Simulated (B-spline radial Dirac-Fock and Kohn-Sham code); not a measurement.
Model: Dirac-Fock orbitals of the configuration average with a finite nucleus. Program: an atomic code on a B-spline grid.

Q: This computed X-ray form factor belongs to an atom or ion in its tabulated ground configuration. Which?

| sin θ/λ (Å⁻¹) | f₀ |
| --- | --- |
| 0.19 | 71.670 |
| 0.23 | 69.477 |
| 0.27 | 67.072 |
| 0.37 | 60.632 |
| 0.43 | 56.791 |
| 0.81 | 38.676 |
| 1.52 | 21.792 |
| 1.78 | 18.356 |
| 2.09 | 15.721 |

A: Fr¹⁰⁺, with 77 electrons in [Xe] 4f14 5d9. f₀ tends to the number of electrons as s goes to zero, which the first rows give only roughly, and the rate of fall reflects the nuclear charge, 87.

Q: This computed X-ray form factor belongs to an atom or ion in its tabulated ground configuration. Which?

| sin θ/λ (Å⁻¹) | f₀ |
| --- | --- |
| 0.2 | 12.441 |
| 0.4 | 11.058 |
| 0.45 | 10.655 |
| 0.6 | 9.451 |
| 0.7 | 8.712 |
| 1.8 | 3.936 |
| 3.5 | 1.431 |
| 5 | 1.040 |
| 6 | 0.861 |

A: Co¹⁴⁺, with 13 electrons in [Ne] 3s2 3p1. f₀ tends to the number of electrons as s goes to zero, which the first rows give only roughly, and the rate of fall reflects the nuclear charge, 27.

Q: This computed X-ray form factor belongs to an atom or ion in its tabulated ground configuration. Which?

| sin θ/λ (Å⁻¹) | f₀ |
| --- | --- |
| 0.15 | 19.970 |
| 0.4 | 19.789 |
| 0.5 | 19.672 |
| 0.6 | 19.530 |
| 0.8 | 19.176 |
| 0.9 | 18.966 |
| 1.4 | 17.636 |
| 1.6 | 17.000 |
| 1.8 | 16.325 |

A: Rf⁸⁴⁺, with 20 electrons in [Ar] 3d2. f₀ tends to the number of electrons as s goes to zero, which the first rows give only roughly, and the rate of fall reflects the nuclear charge, 104.
